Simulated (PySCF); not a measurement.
A made-up structure of C$_{3}$H$_{3}$B, singlet:

```
atom    x (Å)    y (Å)    z (Å)
  B1   0.5711   0.6942  -0.8652
  C2  -0.9742   0.7442  -0.7702
  C3  -0.1925  -0.3179   0.3954
  C4   1.3058  -0.3156   0.2527
  H5  -2.0369   0.9181  -0.9710
  H6  -0.9204  -0.9083   1.1667
  H7   2.2470  -0.8147   0.7917
```

It is relaxed with PBE-D4/def2-SVP and then PBE0-D4/def2-TZVP (PySCF 2.14 with density fitting (its default auxiliary sets; JK sets also for MP2 and CCSD(T))). Atoms count as bonded within 1.22 times the sum of their covalent radii (H–H: 0.88 Å). The end point is not checked to be a true minimum.

(1) Does its bonding change? (Judge from chemistry; the calculation decides.)

Answers

(1) The calculation gives: No: no bond forms or breaks.

Where it ends: The first stage lowers the energy by 1.67 eV in 27 steps. It ends as C₃H₃B ([CH]1[B]2[CH][CH]12):
B1  (0.554, 0.612, -0.746)
C2  (-0.811, 0.851, -0.586)
C3  (-0.193, -0.268, 0.357)
C4  (1.138, -0.413, 0.188)
H5  (-1.774, 0.728, -1.045)
H6  (-0.877, -0.716, 1.070)
H7  (1.954, -0.819, 0.750)
(Å)

Labels in which every atom is bracketed show which atoms are joined, not bond orders.

For scale, one of the runs: PBE0-D4/def2-TZVP relaxation, 142 basis functions, launched by `OMP_NUM_THREADS=2 python run.py`. Time: 120 s of wall clock on 2 CPU threads of an Arm Neoverse V2; the host was shared. Peak host memory: 1.4 GiB.
